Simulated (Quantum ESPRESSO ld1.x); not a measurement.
The numbers below are computed, except where a source is named.
All-electron atom: Es2+ in [Hg] 5f11 6p4 6d2 (not the ground configuration). Level of theory: Dirac Kohn-Sham, LDA (Slater exchange, VWN5 correlation), spin-unpolarised, spherical densities, point nucleus; open shells are shared between the two j in proportion to 2j + 1 (ld1.x of Quantum ESPRESSO 7.5). Some entries of the table are withheld. Estimate them.

| orbital | occ. | eigenvalue (hartree) | <1/r> (bohr^-1) | r(max) (bohr) |
|---|---|---|---|---|
| 1s1/2 | 2 | -5104.22 | 141.8 | 0.007039 |
| 2s1/2 | 2 | -981.432 | 36.45 | 0.04318 |
| 2p1/2 | 2 | -948.271 | 36.27 | 0.03012 |
| 2p3/2 | 4 | -744.236 | 24.82 | 0.04003 |
| 3s1/2 | 2 | -253.877 | 13.11 | (1) |
| 3p1/2 | 2 | -238.867 | 12.98 | 0.1129 |
| 3p3/2 | 4 | -190.949 | 9.936 | 0.1324 |
| 3d3/2 | 4 | -168.001 | 9.843 | 0.1011 |
| 3d5/2 | 6 | -158.733 | 9.282 | 0.1062 |
| 4s1/2 | 2 | -67.8371 | 5.619 | 0.2717 |
| 4p1/2 | 2 | -60.9499 | 5.499 | (2) |
| 4p3/2 | 4 | -47.9924 | 4.451 | (3) |
| 4d3/2 | 4 | -37.2945 | 4.281 | 0.2907 |
| 4d5/2 | 6 | -34.9854 | 4.082 | 0.3010 |
| 4f5/2 | 6 | -20.8732 | 3.843 | 0.2513 |
| 4f7/2 | 8 | -20.2359 | 3.768 | 0.2557 |
| 5s1/2 | 2 | -16.0928 | 2.549 | 0.5534 |
| 5p1/2 | 2 | (4) | 2.432 | (5) |
| 5p3/2 | 4 | (6) | 2.030 | (7) |
| 5d3/2 | 4 | -5.85404 | 1.811 | 0.6785 |
| 5d5/2 | 6 | -5.35952 | 1.731 | 0.7020 |
| 6s1/2 | 2 | -2.86943 | 1.065 | 1.161 |
| 6p1/2 | 1.33333 | -2.02602 | 0.9475 | 1.256 |
| 6p3/2 | 2.66667 | -1.48770 | 0.7777 | 1.465 |
| 5f5/2 | 4.71429 | -0.93947 | 1.217 | 0.8392 |
| 5f7/2 | 6.28571 | -0.87095 | 1.181 | 0.8569 |
| 6d3/2 | 0.8 | -0.60978 | (8) | 1.964 |
| 6d5/2 | 1.2 | -0.57378 | (9) | 2.067 |

Answer. 
(1) 3s1/2 r(max) (bohr): 0.1225
(2) 4p1/2 r(max) (bohr): 0.2670
(3) 4p3/2 r(max) (bohr): 0.3041
(4) 5p1/2 eigenvalue (hartree): -13.2741
(5) 5p1/2 r(max) (bohr): 0.5653
(6) 5p3/2 eigenvalue (hartree): -9.92900
(7) 5p3/2 r(max) (bohr): 0.6397
(8) 6d3/2 <1/r> (bohr^-1): 0.5282
(9) 6d5/2 <1/r> (bohr^-1): 0.5005

The run behind this took 0.95 s of wall time on one thread of Intel Xeon at 2.6 GHz. The host was shared with other jobs.
